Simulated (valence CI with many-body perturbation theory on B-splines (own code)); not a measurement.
**No XCVI in brief**

Level of theory: valence CI with perturbative core correlation (CI+MBPT): five valence electrons over a frozen Dirac-Fock core [He], radial functions for each j: 11 s, 11 p, 10 d, 8 f, 5 g, 2 h, with the one-electron correlation potential Σ1 (screened to all orders), the two-electron term Σ2, the three-electron term Σ3, Breit, model QED; selected single and double excitations, second order for the rest, scaled by the run's own slope (own B-spline code, finite nucleus).

No measured spectrum was set against this ion. As an estimate, large intervals hold to a few tenths of a per cent, small ones and those within an open d or f shell to about a per cent. Among the levels kept, up to 7100 cm⁻¹ of a level comes from second order outside the variational space, and about a tenth of that is noise between levels of different J, which matters for small intervals.

Levels are named by their leading jj configuration (3d3/2^4 stands for four electrons in 3d with j = 3/2), which in mixed levels can hold well under half, so a name can repeat and another be missing.

Rates and lifetimes use the calculated energies. Strong lines usually hold to 10 to 20 %, long lifetimes can be off by a factor of two.

Question: What is the ground level?

Answer: (2s^2 2p1/2^2 2p3/2) J=3/2, composition 50 % 2s2 2p3 2P° + 28 % 2s2 2p3 2D° + 23 % 2s2 2p3 4S°, g = 1.267.

Question: Name the longest-lived excited levels whose lifetime is computed, and their main decay.

Answer: (2s^2 2p1/2 2p3/2^2) J=5/2 at 6693 eV lives 2.14 ps, mostly by M1 to (2s^2 2p1/2^2 2p3/2) J=3/2.

Question: Among levels below 30386 eV, which E1 lines absorb most strongly from the ground level?

Answer: to (2s^2 2p1/2^2 3d5/2) J=5/2 at 0.06520 nm, f = 0.535; to (2s^2 2p1/2 2p3/2 3d3/2) J=5/2 at 0.04894 nm, f = 0.463; to (2s 2p1/2^2 2p3/2^2) J=3/2 at 0.1666 nm, f = 0.251.

Question: What is the ionisation energy?

Answer: 33196 eV; NIST lists 33200 ± 400 eV (theoretical).

Question: Where does the other parity begin?

Answer: At (2s 2p1/2^2 2p3/2^2) J=5/2, 7265 eV.

Timing: the calculation behind this needed 2 min on one thread of Arm Neoverse V1. The host was shared with other jobs.
